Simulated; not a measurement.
A made-up structure of CH4NSSi (charge +1), closed shell:

```csv
atom,x (Å),y (Å),z (Å)
N1,0.2523,1.0586,0.2927
C2,-0.2663,-1.5327,-0.7884
Si3,-0.2133,-0.3243,0.4126
S4,-0.3290,-2.8189,-2.0461
H5,0.5757,1.2882,-0.6483
H6,-0.4907,1.7292,0.5164
H7,1.0365,1.2510,0.9249
H8,-0.6701,-0.6598,1.7146
```

It is relaxed with PBE-D4/def2-SVP and then PBE0-D4/def2-TZVP. Atoms count as bonded within 1.22 times the sum of their covalent radii (H–H: 0.88 Å). The end point is not checked to be a true minimum.

Problem. Does its bonding change? (Judge from chemistry; the calculation decides.)

Solution. Computed: No: no bond forms or breaks.

Where it ends: The first stage lowers the energy by 4.88 eV in 19 steps. It ends as CH₄NSSi ([NH3][SiH][C][S]), total charge +1:
```xyz
8
angstrom
N 0.2138 1.1101 0.1954
C -0.1770 -1.5419 -0.6858
Si -1.0907 -0.3350 0.3792
S 0.1572 -2.6138 -1.6957
H 0.2461 1.4800 -0.7541
H -0.0678 1.8859 0.7957
H 1.1622 0.8530 0.4649
H -0.5486 -0.8469 1.6787
```

Labels in which every atom is bracketed show which atoms are joined, not bond orders.

For scale, one of the runs: PBE0-D4/def2-TZVP relaxation, 160 basis functions, launched by `dft run in.yaml --threads 2 --pin off --events-out ev --progress --plain --max-ram 4352MiB`. Hardware: 2 CPU threads of an Intel Xeon, shared host. Wall time about 26 s.
